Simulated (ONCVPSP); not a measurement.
## Hardness and transferability of assorted potentials

Generated with ld1.x 7.5 (TM, RRKJ, ultrasoft, PAW), atompaw 4.2 or ONCVPSP 4.0.1. The cutoff is in Ry: for ld1.x and atompaw files where the sum of valence levels is converged to 10 mRy in a Bessel basis, for ONCV files where the hardest occupied wave has 1 mHa per electron of residual kinetic energy. The error is the largest all-electron minus pseudo excitation energy over each file’s own four to seven test configurations (ionisations up to +4, promotions, holes and added fractions of an electron), all of which were solved. The labels leave out finer settings (local radius, basis sizes, second energies), which also bear on the numbers. Spin-polarised tests are not counted. The rows are a selection from randomly drawn settings: files with unsolved tests, undetermined cutoffs or missed reference levels are left out.

A true bound ghost makes a file unfit for plane-wave use even where its test errors are small: the radial tests pick states by their node count and pass the ghost by.

```tsv
element	potential	cutoff (Ry)	largest error (meV)	bound ghosts
Ti	ONCV, PBE, scalar-relativistic, rc 1.40/1.10/2.25 (spd), local smoothed, core correction yes, reference 3s2 3p6 3d2, qcut 8/7.1/5.4, projectors 1/2/1	61	+618	none
Ga	ONCV, PBE, scalar-relativistic, rc 1.20/1.10/1.20/1.10 (spdf), local smoothed, core correction yes, reference 3s2 3p6 3d10 4s1, qcut 10.4/15.5/14.8/10.5, projectors 2/3/3/2	158	-335	none
Br	ONCV, LDA (Perdew-Wang 92), fully relativistic, rc 0.95/0.90/0.80 (spd), local smoothed, core correction yes, reference 3s2 3p6 3d10 4s1.5 4p5.5, qcut 15.2/13.6/20.6, projectors 2/3/1	335	-250	none
Rh	ONCV, LDA (Perdew-Zunger), scalar-relativistic, rc 2.25/2.35/1.45 (spd), local d, core correction yes, reference 4d8 5s1, qcut 2.9/3/7.7, projectors 2/2/0	51	-195	s
I	ONCV, LDA (Perdew-Wang 92), scalar-relativistic, rc 1.45/1.90/1.05 (spd), local smoothed, core correction yes, reference 4d10 5s1.75 5p5.25, qcut 3.8/4.3/13.7, projectors 2/2/2	120	+22	s, p
Pm	ONCV, PBEsol, scalar-relativistic, rc 2.70/2.55/3.10 (spd), local smoothed, core correction no, reference 5s2 5p6 5d1 6s1.75 6p0.25, qcut 4.6/4.2/6, projectors 2/3/2	15	-150	none
Dy	ONCV, LDA (Perdew-Wang 92), scalar-relativistic, rc 1.70/1.80/2.35 (spd), local smoothed, core correction yes, reference 5s2 5p6 5d1 6s1, qcut 6.3/8.9/4.2, projectors 2/3/2	45	-44	none
Ac	ONCV, PBE, scalar-relativistic, rc 2.85/2.25/4.00/3.50 (spdf), local smoothed, core correction yes, reference 6s2 6p6 6d1 7s1.5, qcut 4.9/3.9/4.5/3.6, projectors 2/3/2/1	27	-7.1	none
```

(1) Fill in the row for Rh: ONCV, PBEsol, scalar-relativistic, rc 1.55/1.58/1.85 (spd), local smoothed, core correction yes, reference 4s2 4p6 4d7, qcut 5.8/8.9/9.8, projectors 1/3/2.

(2) Fill in the row for Bk: ONCV, PBE, fully relativistic, rc 1.40/2.35/1.80/1.40 (spdf), local smoothed, core correction yes, reference 5f9 6s2 6p6, qcut 3.9/7.1/5.7/12.7, projectors 2/2/1/2.

Answers

(1) cutoff 54 Ry, largest error +1521 meV, bound ghosts: none.

(2) cutoff 171 Ry, largest error -11 meV, bound ghosts: s.

Time and hardware: 10 timed runs behind this took 2.5 to 7.4 s of wall time each (median 5.1 s), on one thread (processor not recorded).
